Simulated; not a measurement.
Reaction (ligand exchange at the Si–C bond): `C[SiH2]C1[SiH2][SiH2]1` + `OCO` → `C[SiH2]OCO` + `C1[SiH2][SiH2]1`

Program: an electronic-structure code. Geometries: PBE0-D4/def2-TZVP. ΔE: electronic, gas phase. CCSD(T)/CBS is the MP2 limit (def2-TZVPP, def2-QZVPP) plus CCSD(T) − MP2 in def2-TZVPP, frozen cores. This one scheme is used for every species. Each species was taken in one conformer, which may not be the lowest. Close contacts that the SMILES don't draw, and that count in the energies: H···Si 1.62 Å in `C[SiH2]C1[SiH2][SiH2]1`.

```tsv
species	CCSD(T)/CBS(def2) energy (Eh)
`C[SiH2]C1[SiH2][SiH2]1`	-949.32183
`OCO`	-190.79619
`C[SiH2]OCO`	-520.38702
`C1[SiH2][SiH2]1`	-619.77066
```

Problem. Work out ΔE.

Solution. ΔE = (-520.38702) + (-619.77066) − (-949.32183) − (-190.79619) = -0.03966 Eh = -104.1 kJ/mol.

Largest T1 diagnostic among the species: 0.014.

The D4 term adds +14.5 kJ/mol with B3LYP and +8.0 kJ/mol with PBE0; it sums over pairs of atoms, weighted by their polarisabilities, and B3LYP, whose exchange is more repulsive, gets the larger term. From PBE to PBE0 (25 % exact exchange), in def2-TZVPP and without D4, ΔE moves by −6.3 kJ/mol.

B3LYP here is the variant with VWN-RPA as its local correlation; programs differ in this.

Wall-clock times of runs on species here (7 to 15 atoms): PBE0-D4/def2-TZVPP single point (4 runs), 1 to 3 s each on 2 to 4 threads, plus one NVIDIA H100 GPU for one of the runs; PBE0-D4/def2-TZVP vibrational analysis, 73 s on 2 threads. They ran on various AMD EPYC and Arm Neoverse processors. The hosts and some GPUs were shared with other jobs. The program was a development build.
